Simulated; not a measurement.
Total energies of diborane 1,1-di Me (C2H10B2) from the program at PBE0-D4/def2-TZVPD, gas phase (1 Eh = 27.2114 eV = 2625.5 kJ/mol). The reference geometry is relaxed at PBE0-D4/def2-SVP.

| state | geometry | energy (Eh) |
| --- | --- | --- |
| charge 0 singlet | reference | -131.80347 |
| charge -1 doublet | reference | -131.77894 |
| free B atom (doublet) | – | -24.61833 |
| free C atom (triplet) | – | -37.80543 |
| free H atom (doublet) | – | -0.50104 |

Problem. Work out the vertical electron affinity, to the doublet.

Solution. E(charge 0 singlet) − E(charge -1 doublet) = -131.80347 − (-131.77894) = -0.02453 Eh = -0.67 eV; negative, so the extra electron isn't bound.

Problem. What is the binding energy per atom against free atoms?

Solution. Atoms: 2 × (-24.61833) + 2 × (-37.80543) + 10 × (-0.50104) = -129.85792 Eh. Binding: -129.85792 − (-131.80347) = 1.94555 Eh = 52.94 eV, or 3.78 eV for each of 14 atoms (no zero-point energy, no counterpoise term).

At PBE0-D4/def2-TZVPD the highest occupied level of the charge -1 doublet lies above zero (up to 1.62 eV). By energy differences it is unbound by 0.67 eV (vertical, to the charge 0 singlet, at PBE0-D4/def2-TZVPD) and held by the finite basis.

Of two timed runs behind this (PBE0-D4/def2-TZVPD single point; inputs of 14 atoms), the shorter needed 2 s of wall time and the longer 16 s, on 4 threads of Arm Neoverse V2. Launch command: `dft run in.yaml --threads 4 --pin off --events-out ev --progress --plain --max-ram 3916MiB`. The hosts were shared, and the program was a development build.
